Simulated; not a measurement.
```yaml
crystal:
  periodic: [false, false, false]
  atoms:
    - {symbol: O, position_ang: [-0.009296, 1.282032, -0.884788]}
    - {symbol: B, position_ang: [0.259684, 0.130005, -0.217900]}
    - {symbol: O, position_ang: [1.425799, -0.577168, -0.298605]}
    - {symbol: C, position_ang: [-0.837403, -0.480252, 0.742139]}
    - {symbol: F, position_ang: [-2.000957, 0.268408, 0.787676]}
    - {symbol: H, position_ang: [0.690107, 1.609881, -1.454337]}
    - {symbol: H, position_ang: [2.099835, -0.216391, -0.878162]}
    - {symbol: H, position_ang: [-1.095895, -1.497947, 0.424417]}
    - {symbol: H, position_ang: [-0.443275, -0.564868, 1.762459]}
basis:
  gaussian: {orbitals: aug-cc-pVDZ}
hamiltonian: {xc: {name: wB97X-V}}
output: {forces: true}
```

```sh
$ dft run in.yaml --threads 2 --pin off --events-out ev --progress --plain --max-ram 4352MiB
```

Shortened log:

```
Functional definition: wB97X-V
1211 factors; their error is unknown
536 factors; integrals over basis functions are off by at most 4.8e-6 eV
mean field evaluation 1: about -8584.2697 eV, gradient 6.0e1 eV
mean field evaluation 2: about -8585.2239 eV, gradient 5.8e1 eV
mean field evaluation 4: about -8590.6342 eV, gradient 1.5e0 eV
mean field evaluation 8: about -8590.6384 eV, gradient 3.8e-2 eV
mean field evaluation 16: about -8590.6399 eV, gradient 8.7e-5 eV
mean field -8590.63989067 eV, -315.7001930372 hartree, gradient 1.4e-5 eV, S^2 0.000000; 0 other end points of the search recorded, 0 dependent functions left out
reference -8590.63988802 eV, -315.7001929398 hartree; 20, 20 occupied and 131, 131 virtual orbitals, 1211 factors
Total energy: -8590.63988802 eV, -315.7001929398 hartree
Atom 0 at    -0.009296     1.282032    -0.884788 Å, force    -0.235309     0.396257    -0.158910 eV/Å
Atom 1 at     0.259684     0.130005    -0.217900 Å, force    -0.234011    -0.093223     0.175890 eV/Å
Atom 2 at     1.425799    -0.577168    -0.298605 Å, force     0.331977    -0.338150     0.072808 eV/Å
Atom 3 at    -0.837403    -0.480252     0.742139 Å, force     0.486681    -0.250693    -0.061062 eV/Å
Atom 4 at    -2.000957     0.268408     0.787676 Å, force    -0.566557     0.375266     0.015015 eV/Å
Atom 5 at     0.690107     1.609881    -1.454337 Å, force     0.124369     0.045766    -0.092701 eV/Å
Atom 6 at     2.099835    -0.216391    -0.878162 Å, force     0.105225     0.068330    -0.098498 eV/Å
Atom 7 at    -1.095895    -1.497947     0.424417 Å, force    -0.077723    -0.204021    -0.073559 eV/Å
Atom 8 at    -0.443275    -0.564868     1.762459 Å, force     0.065349     0.000468     0.221015 eV/Å
Dipole moment:     0.696261     0.000909    -0.339800 e Å
```

Run time 12 s (2 threads of an Arm Neoverse V1 on a shared host); peak host memory 0.46 GiB.
